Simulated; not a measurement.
Cost and result for the atomization energy of C$_{2}$H$_{7}$ClOSSn (`C[O][SnH]([Cl])[S]C`) (13 atoms, 12 bonds).

```xyz
13

C     2.226    0.265   -1.320
O     1.964    0.994   -0.139
Sn    0.418    0.570    0.963
Cl    0.583   -1.670    1.612
S    -1.517    0.738   -0.413
C    -2.610   -0.486    0.371
H     3.065    0.747   -1.827
H     2.505   -0.773   -1.103
H     1.370    0.257   -2.005
H     0.541    1.539    2.350
H    -2.115   -1.449    0.473
H    -2.966   -0.141    1.340
H    -3.462   -0.592   -0.301
```

The species carries charge 0 and has multiplicity 1. Correlated methods include outer-core shells of Sn, which these sets cover unevenly. Sn takes the def2 core potential. The structure was optimised at the PBE0-D4/def2-TZVP level. It is one conformer, not always the lowest. Program: an electronic-structure code. All runs use 2 threads of an AMD EPYC 7R13 on a shared host and a share of an NVIDIA H100 80 GB. Times are those of one run each, without the atoms' runs, and a repeat can differ threefold. Electronic energies, without spin–orbit coupling; frozen cores. CCSD(T)/CBS adds CCSD(T) − MP2 in def2-TZVPP to the MP2 limit, and its time is that of the two runs behind it. T1 = 0.013. With those shells the extrapolation isn't a true limit. B3LYP takes the VWN-RPA correlation (the form of Gaussian; ORCA's B3LYP/G).

CCSD(T)/CBS is a level of theory with its own doubt, some kJ/mol a heavy atom from the limit and from the frozen cores, so smaller differences don't rank the functionals.

| level | functions | wall time | atomization (kcal/mol) | difference from CCSD(T)/CBS | per bond |
| --- | --- | --- | --- | --- | --- |
| PBE0-D4/def2-TZVPP | 325 | 3 s | 1056.3 | -6.7 | -0.6 |
| r2SCAN-D4/def2-TZVPP (with forces) | 325 | 3.3 s | 1060.0 | -3.0 | -0.2 |
| B3LYP-D4/def2-TZVPP (with forces) | 325 | 3.3 s | 1051.7 | -11.3 | -0.9 |
| PBE-D4/def2-TZVPP (with forces) | 325 | 3.5 s | 1075.6 | 12.6 | 1.1 |
| B2PLYP/def2-TZVPP | 325 | 3.9 s | 1039.3 | -23.7 | -2.0 |
| ωB97X-V/def2-TZVPP | 325 | 4 s | 1062.5 | -0.5 | 0.0 |
| MP2/def2-QZVPP | 603 | 5.5 s | 1063.0 | 0.0 | 0.0 |
| ωB97M-V/def2-TZVPP (with forces) | 325 | 6 s | 1059.3 | -3.7 | -0.3 |
| CCSD(T)/def2-TZVPP | 325 | 8 s | 1029.3 | -33.7 | -2.8 |
| CCSD(T)/CBS(def2) | – | 14 s | 1063.0 | 0.0 | 0.0 |

In def2-TZVPP, CCSD(T) changes the Hartree–Fock value by +277.3 kcal/mol (the triples alone add +18.4 kcal/mol) and MP2 changes it by +290.9 kcal/mol; breaking electron pairs costs correlation energy, which Hartree–Fock lacks. From PBE to PBE0 (25 % exact exchange), in def2-TZVPP and without D4, the atomization energy moves by −18.2 kcal/mol: exact exchange takes away binding that semilocal exchange gives to molecules. The D4 term adds +13.8 kcal/mol with B3LYP and +7.4 kcal/mol with PBE0; it sums over pairs of atoms, weighted by their polarisabilities, and B3LYP, whose exchange is more repulsive, gets the larger term.

Spin–orbit coupling would lower the free Sn atoms strongly, and the atomization energy with them, by more than many differences here. For some Ge, Se and Sn compounds the MP2-based and the directly extrapolated limit differ by 10 to 25 kJ/mol.
